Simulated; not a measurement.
Species: Ra80+. Configuration: [He] 2s2 2p4 (the NIST ground configuration). Calculated with a radial shooting solver on a logarithmic mesh with Libxc functionals: scalar-relativistic Kohn-Sham, PBE, spin-polarised, spherical densities, finite nucleus; open shells are filled with parallel spins first (spin-orbit coupling, left out, can overturn this in heavy ions); Fermi nuclear charge, rms radius 5.7211 fm.

Unscreened Slater integrals over Kohn-Sham orbitals (hartree). They are taken over the spin-up orbitals. Empty in this configuration: 3s.

F0(2p,2p): 16.637
F2(2p,2p): 7.8512
F0(2p,2s): 15.698
G1(2p,2s): 9.0694
F0(2p,1s): 22.722
G1(2p,1s): 4.3786
F0(2p,3s): 8.1912
G1(2p,3s): 0.89088
F0(2s,2s): 15.132
F0(2s,1s): 21.607
G0(2s,1s): 2.3354
F0(2s,3s): 8.0742
G0(2s,3s): 0.72588
F0(1s,1s): 65.865
F0(1s,3s): 9.6296
G0(1s,3s): 0.56089
F0(3s,3s): 6.2872

Derived for the open shells (J is the average intra-shell exchange parameter used in DFT+U). 2p: J = F2/5 = 1.570 hartree.

The run behind this took 0.09 s of wall time on one thread (processor not recorded).
